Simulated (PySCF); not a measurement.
Static polarisabilities and like-pair C6 coefficients by linear response at B3LYP/def2-SVPD (PySCF, frozen core in the response, non-relativistic, gas phase), PBE0-D3(BJ)/def2-SVP geometries, one conformer each; atomic units unless stated. Spin–orbit coupling is left out although an atom past zinc is present.

| label | species | α | C6 |
| --- | --- | --- | --- |
| P | `C=CO[Si@H](P)Br` | 103.7 | 3740 |
| Q | `FC(F)[C@]1(F)CO1` | 41.5 | 927.6 |
| R | `Clc1cnc(Cl)o1` | 72.4 | 2088 |
| S | `C[PH+](C)[BH3-]` | 71.6 | 1931 |

**Question.** Estimate the unlike-pair coefficients by the rule C6(AB) = 2·C6(AA)·C6(BB) / [C6(AA)·αB/αA + C6(BB)·αA/αB], and compare with the geometric mean.

**Answer.** 
```csv
pair,combination rule,geometric mean,ratio
PQ,1819,1863,0.976
PR,2788,2794,0.998
PS,2685,2687,0.999
QR,1376,1392,0.989
QS,1317,1338,0.984
RS,2007,2008,1.000
```

The rule is exact for one-pole polarisabilities and never exceeds the geometric mean; the two meet where both partners have the same effective excitation energy. These unlike-pair values are estimates, not computed integrals.

Time and hardware: 4 timed runs behind this (TDDFT B3LYP/def2-SVPD; inputs of 8 to 14 atoms) took 15 to 42 s of wall time each, on one thread of Arm Neoverse V1 or Intel Xeon 6975P-C (where recorded). Some hosts were shared with other jobs, which can slow a run.
